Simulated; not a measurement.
Values are calculated unless marked as measured or tabulated.
Question: The francium ion Fr12+, configuration [Xe] 4f14 5d7 (the NIST ground configuration). Level of theory: scalar-relativistic Kohn-Sham, r2SCAN, spin-polarised, spherical densities, finite nucleus; open shells are filled with parallel spins first (spin-orbit coupling, left out, can overturn this in heavy ions); meta-GGA in the generalised Kohn-Sham scheme; Fermi nuclear charge, rms radius 5.6951 fm (a radial shooting solver on a logarithmic mesh with Libxc functionals). Some entries of the table are withheld. Estimate them.

orbital  occ.  eigenvalue (hartree)  <1/r> (bohr^-1)  <r> (bohr)
1s down     1             -3734.824            111.3     0.01480
1s up       1             -3734.823            111.3     0.01480
2s up       1             -690.5246            26.23     0.06221
2s down     1             -690.4940            26.23     0.06221
2p up       3             -584.9641            22.51     0.05719
2p down     3             -584.9391            22.51     0.05719
3s up       1             -176.2984            9.715      0.1603
3s down     1             -176.2926            9.715      0.1603
3p up       3             -146.4289            8.649      0.1634
3p down     3             -146.4208            8.649      0.1634
3d up       5             -118.1713            8.065      0.1484
3d down     5             -118.1517            8.064      0.1484
4s up       1             -48.39768            4.211      0.3498
4s down     1             -48.37458            4.209      0.3499
4p up       3             -38.57032            3.756      0.3742
4p down     3             -38.55120            3.754      0.3743
4d up       5             -27.85993            3.388      0.3904
4d down     5             -27.83586            3.388      0.3903
4f up       7             -16.25490            3.029         (1)
4f down     7             -16.22538            3.031         (2)
5s up       1             -15.27400            1.860      0.7411
5s down     1             -15.14461            1.870      0.7387
5p up       3             -12.28689            1.633      0.8236
5p down     3             -12.13611            1.640      0.8216
5d up       5              -8.84827            1.384      0.9482
5d down     2              -8.68759            1.385      0.9487

Answer: 
(1) 4f up <r> (bohr): 0.3952
(2) 4f down <r> (bohr): 0.3946

Time and hardware: the calculation behind this needed 0.24 s of wall time on one thread (processor not recorded).
